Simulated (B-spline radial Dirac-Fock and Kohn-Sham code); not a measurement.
Z = 88 (radium), transition energy 22.6 keV. Level of theory: a Dirac-Hartree-Slater potential of the neutral atom with a Latter tail (no hole, which puts coefficients of high multipoles low close above an edge), finite nucleus with surface currents; a radial B-spline solver. The K shell is not open to conversion at this energy. Subshells that would emit electrons below 1 keV are left out.

Task: A pure transition shows α(L) = 9790, L1/L2 = 0.0279 and L1/L3 = 0.0265. What is its multipolarity?
A. E2
B. E3
C. E1
D. M2
E. M3
F. M1
G. M4
H. E4

Result: A. For comparison, α(L), L1/L2, L1/L3 are E1 4.33, 0.527, 0.382; E3 929000, 0.00735, 0.00660; E4 2.03e+07, 0.00249, 0.00161; M1 190, 8.76, 126; M2 31300, 24.5, 1.68; M3 6.07e+06, 50.2, 0.0888; M4 4.07e+08, 68.3, 0.0106.

Values without a named source are computed, but for edge energies of neutral atoms, which are taken from tables.
